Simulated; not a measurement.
Consider the redistribution: `N[SiH2][GeH2][NH2]` + `BCOC` → `CO[SiH2]N` + `B[CH2][GeH2][NH2]`.

Program: an electronic-structure code. Geometries: PBE0-D4/def2-TZVP. ΔE: electronic, gas phase. CCSD(T)/CBS adds triple-zeta CCSD(T) − MP2 to the extrapolated MP2 energy (def2 sets, frozen cores). This one scheme is used for every species. For Ge outer-core shells are correlated without core-valence functions, which leaves a few kJ/mol of doubt a bond. Scalar relativity is left out up to krypton. Each species was taken in one conformer, which may not be the lowest.

```tsv
species	CCSD(T)/CBS(def2) energy (Eh)
`N[SiH2][GeH2][NH2]`	-2479.44402
`BCOC`	-180.23463
`CO[SiH2]N`	-461.28168
`B[CH2][GeH2][NH2]`	-2198.47378
```

Work out ΔE.

ΔE = (-461.28168) + (-2198.47378) − (-2479.44402) − (-180.23463) = -0.07681 Eh = -201.7 kJ/mol.

Largest T1 diagnostic among the species: 0.011.

From PBE to PBE0 (25 % exact exchange), in def2-TZVPP and without D4, ΔE moves by −8.7 kJ/mol. In def2-TZVPP, CCSD(T) changes the Hartree–Fock value by −3.8 kJ/mol (the triples alone add −0.4 kJ/mol) and MP2 changes it by −18.0 kJ/mol.

Wall times of runs on species here: CCSD(T)/def2-TZVPP single point (4 runs), 8 s to 3.4 min each. They ran on 2 to 4 threads of various AMD EPYC and Arm Neoverse processors, plus one NVIDIA H100 GPU for one of the runs. Shared hosts and GPUs; development build.
